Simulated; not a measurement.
Task: U3+, 89 electrons, occupied as [Rn] 5f2 6d1 (not the ground configuration). Calculated with a radial shooting solver on a logarithmic mesh with Libxc functionals: non-relativistic Kohn-Sham, PBE, spin-polarised, spherical densities, point nucleus; open shells are filled with parallel spins first (spin-orbit coupling, left out, can overturn this in heavy ions); relativity is left out, which matters for an element this heavy. Some entries of the table are withheld. Estimate them.

orbital,occ.,eigenvalue (hartree),<r^2> (bohr^2),<r> (bohr)
1s down,1,-3692.586,0.0003609,0.01644
1s up,1,-3692.586,0.0003609,0.01644
2s up,1,-641.1090,0.005543,0.06880
2s down,1,-641.1074,0.005543,0.06880
2p up,3,-620.2737,0.004070,0.05801
2p down,3,-620.2727,0.004070,0.05801
3s up,1,-162.2355,0.03341,0.1713
3s down,1,-162.2245,0.03341,0.1713
3p up,3,-152.0516,0.03048,0.1625
3p down,3,-152.0416,0.03048,0.1625
3d up,5,-133.0287,0.02306,0.1408
3d down,5,-133.0211,0.02306,0.1408
4s up,1,-41.61986,0.1503,0.3657
4s down,1,-41.61544,0.1503,0.3657
4p up,3,-36.92440,0.1509,0.3651
4p down,3,-36.91963,0.1509,0.3651
4d up,5,-28.17414,0.1500,0.3615
4d down,5,-28.16826,0.1500,0.3614
4f up,7,-16.06341,0.1419,0.3486
4f down,7,-16.05435,0.1418,0.3486
5s up,1,-9.87837,0.6369,0.7556
5s down,1,-9.83706,0.6355,0.7548
5p up,3,-8.06495,0.6953,0.7879
5p down,3,-8.02107,0.6936,0.7869
5d up,5,-4.89881,0.8683,0.8756
5d down,5,-4.84971,0.8659,0.8743
6s up,1,-2.24288,3.008,1.645
6s down,1,-2.19241,3.022,1.648
6p up,3,-1.71337,(1),1.818
6p down,3,-1.66575,(2),1.825
5f up,2,-1.34305,1.803,1.233
5f down,0,-1.28840,1.813,1.236
6d up,1,-0.93181,6.394,2.381
6d down,0,-0.89241,6.514,2.403

Result: 
(1) 6p up <r^2> (bohr^2): 3.689
(2) 6p down <r^2> (bohr^2): 3.718

Cost: the calculation behind this took 0.24 s of wall time on one thread (processor not recorded).
